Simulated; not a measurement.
Program: an electronic-structure code.

Input file:

```yaml
crystal:
  periodic: [false, false, false]
  atoms:
    - { symbol: B, position_ang: [-1.486517, -0.58532, -0.385737] }
    - { symbol: C, position_ang: [-0.049835, -0.162219, 0.05021] }
    - { symbol: C, position_ang: [0.669655, -1.040741, 0.816556] }
    - { symbol: Al, position_ang: [0.817126, 1.538912, -0.406572] }
    - { symbol: F, position_ang: [0.006401, 2.682257, -1.336748] }
    - { symbol: H, position_ang: [-2.197057, 0.140106, -1.051999] }
    - { symbol: H, position_ang: [-1.916912, -1.675316, -0.051169] }
    - { symbol: H, position_ang: [1.696364, -0.838213, 1.182032] }
    - { symbol: H, position_ang: [0.255538, -2.022557, 1.12066] }
    - { symbol: H, position_ang: [2.288237, 1.911992, 0.065567] }
basis:
  gaussian: { orbitals: def2-SVP }
hamiltonian:
  xc: blyp
neb:
  order_check: false
  images: 9
  f_tol: 0.03
  max_iterations: 8
  optimiser: fire
  climbing: immediate
  final_atoms:
    - { symbol: B, position_ang: [-1.486517, -0.58532, -0.385737] }
    - { symbol: C, position_ang: [-0.049835, -0.162219, 0.05021] }
    - { symbol: C, position_ang: [0.669655, -1.040741, 0.816556] }
    - { symbol: Al, position_ang: [0.817126, 1.538912, -0.406572] }
    - { symbol: F, position_ang: [0.006401, 2.682257, -1.336748] }
    - { symbol: H, position_ang: [-2.197057, 0.140106, -1.051999] }
    - { symbol: H, position_ang: [-1.916912, -1.675316, -0.051169] }
    - { symbol: H, position_ang: [1.696364, -0.838213, 1.182032] }
    - { symbol: H, position_ang: [0.255538, -2.022557, 1.12066] }
    - { symbol: H, position_ang: [2.288237, 1.911992, 0.065567] }
  initial_path: idpp
```

Launched with:

```bash
$ dft run input.yaml --threads 2 --pin off --max-ram 3072MiB --backend cpu --events-out ev --progress --plain --runs-dir out
```

Does this input run?

The program refused the input.

```
Error: invalid value for `neb.final_atoms`: is identical to crystal.atoms — the two endpoints must differ for a path to exist
```

Cost: the BLYP/def2-SVP path search behind this (10 atoms in its input) lasted 0.02 s of wall time on 2 threads of Arm Neoverse V1. The host was shared, and the program was a development build.
